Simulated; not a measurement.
Reaction (homolysis of the C–O bond): `OC[SiH](O)F` → `[CH2][SiH](O)F`• + `[OH]`•

Program: an electronic-structure code. Geometries: PBE0-D4/def2-TZVP. ΔE: electronic, gas phase. CCSD(T)/CBS is the MP2 limit (def2-TZVPP, def2-QZVPP) plus CCSD(T) − MP2 in def2-TZVPP, frozen cores. This one scheme is used for every species. DFT in def2-TZVPP. Open shells (•) are unrestricted, without spin–orbit coupling. One conformer a species, not always the lowest.

`OC[SiH](O)F`:

Cartesian coordinates in Å:
```
O -0.928 -0.424 -1.351
C 0.243 -0.797 -0.614
Si 0.364 0.324 0.883
O 0.311 1.882 0.407
F -0.928 -0.027 1.768
H -1.698 -0.685 -0.839
H 1.092 -0.635 -1.283
H 0.241 -1.865 -0.363
H 1.553 0.161 1.744
H -0.249 2.066 -0.351
```

`[CH2][SiH](O)F`•:

Z-matrix (Å, degrees):
```
Si
O 1 1.633
F 1 1.599 2 110.7
C 1 1.832 2 112.6 3 -119.2
H 1 1.476 2 105.1 3 115.8
H 2 0.958 1 118.2 3 72.3
H 4 1.086 1 122.7 2 132.9
H 4 1.086 1 122.3 2 -50.3
```

`[OH]`•:

Z-matrix (Å, degrees):
```
O
H 1 0.973
```

**Question.** What is ΔE at CCSD(T)/CBS? (An estimate is asked.)

**Answer.** The program gave: +3.99 eV.

**Question.** What do these levels give: B97M-V, r2SCANh-D4, CAM-B3LYP-D4, ωB97M-V, revPBE, PBE0, r2SCANh, MP2/def2-SVP, CCSD/def2-TZVPP, CCSD(T)/def2-TZVPP, HF/def2-QZVPP, SCS-MP2/def2-QZVPP? (An estimate is asked.)

**Answer.** Computed: B97M-V 3.81, r2SCANh-D4 3.67, CAM-B3LYP-D4 3.89, ωB97M-V 4.00, revPBE 3.75, PBE0 3.85, r2SCANh 3.66, MP2/def2-SVP 4.09, CCSD/def2-TZVPP 3.71, CCSD(T)/def2-TZVPP 3.86, HF/def2-QZVPP 2.14, SCS-MP2/def2-QZVPP 4.10 eV.

**Question.** What do rigid-rotor, harmonic-oscillator terms from PBE0-D4/def2-TZVP frequencies (298.15 K, 1 bar) make of the CCSD(T)/CBS value? (An estimate is asked.)

**Answer.** Computed: ΔZPE = -0.29 eV, ΔH = +3.77 eV, ΔS = 164 J/(mol·K), ΔG = +3.26 eV. Open shells count their whole term as degenerate.

Largest T1 diagnostic among the species: 0.012.

From r2SCAN to r2SCAN0 (25 % exact exchange), in def2-TZVPP and without D4, ΔE moves by −0.14 eV: exact exchange takes away binding that semilocal exchange gives to molecules. Leaving LDA and LC-ωPBE aside and taking each functional with its dispersion term where it has one, the values, not all of them listed here, spread over 0.59 eV, from BHLYP-D4 to PBE-D4. LDA lies +1.02 eV from PBE without D4, its usual overbinding.

Wall-clock times of runs on species here (2 to 10 atoms): PBE-D4/def2-TZVPP single point (3 runs), 0.61 to 2.3 s each on 2 to 4 threads; B3LYP-D4/def2-TZVPP single point (3 runs), 0.36 to 4 s each on 2 to 4 threads; r2SCANh-D4/def2-TZVPP single point (3 runs), 0.71 to 2.7 s each on 2 to 4 threads; CCSD(T)/def2-QZVPP single point, 2.7 s on 2 threads; MP2/def2-QZVPP single point (2 runs), 7 to 20 s each on 4 threads; CCSD(T)/def2-TZVPP single point (3 runs), 1.1 s to 2.6 min each on 2 to 4 threads. They ran on various AMD EPYC, Arm Neoverse and Intel Xeon processors (where recorded). Some hosts were shared, so the times are rough. The program was a development build.
